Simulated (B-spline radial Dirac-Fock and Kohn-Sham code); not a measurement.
# Form factor and incoherent scattering function of Ac³⁰⁺

System: the Ac³⁰⁺ ion, [Kr] 4d10 4f13.

The run's input, task.json:

```json
{"items": [{
  "Z": 89,
  "q": 30,
  "cfg": [[1, 0, 2], [2, 0, 2], [2, 1, 6], [3, 0, 2], [3, 1, 6], [3, 2, 10], [4, 0, 2], [4, 1, 6], [4, 2, 10], [4, 3, 13]],
  "A": 227,
  "rrms": 5.6697,
  "do": ["scatter"],
  "s": [0.0, 0.04, 0.06, 0.07, 0.09, 0.12, 0.15, 0.2, 0.25, 0.32, 0.41, 0.53, 0.68, 0.87, 1.11, 1.42, 1.82, 2.33, 2.98, 3.81, 4.88, 6.24, 7.99],
  "pz": [0, 0.1, 0.2, 0.3, 0.4, 0.5, 0.6, 0.8, 1.0, 1.2, 1.4, 1.6, 1.8, 2.0, 2.5, 3.0, 4.0, 5.0, 7.0, 10.0, 15.0, 20.0, 30.0, 40.0, 60.0, 100.0],
  "hv_scatter": [2000, 5000, 8047.8, 17479.3, 20000, 50000, 100000, 500000]
}]}
```

Run with: `python xray_run.py task.json out`

Calculated with an atomic code on a B-spline grid, using configuration-average Dirac-Fock orbitals. f₀ is the Fourier transform of the spherical electron density, S the Waller-Hartree incoherent function, and s = sin θ/λ.

```csv
s (Å⁻¹),f₀,S
0,59.000,0.000
0.04,58.941,0.042
0.06,58.866,0.095
0.07,58.818,0.129
0.09,58.700,0.213
0.12,58.468,0.377
0.15,58.171,0.586
0.2,57.539,1.030
0.25,56.741,1.586
0.32,55.365,2.531
0.41,53.209,3.986
0.53,49.796,6.223
0.68,44.989,9.266
0.87,38.668,13.145
1.11,31.325,17.685
1.42,24.028,22.785
1.82,18.343,28.385
2.33,14.728,34.317
2.98,11.853,39.946
3.81,8.735,44.642
4.88,6.147,48.502
6.24,4.742,51.653
7.99,3.730,54.141
```

f₀ starts at the number of electrons, 59, and has fallen to half at s ≈ 1.19 Å⁻¹. The sum of ⟨r²⟩ over the electrons is 5.049 bohr².
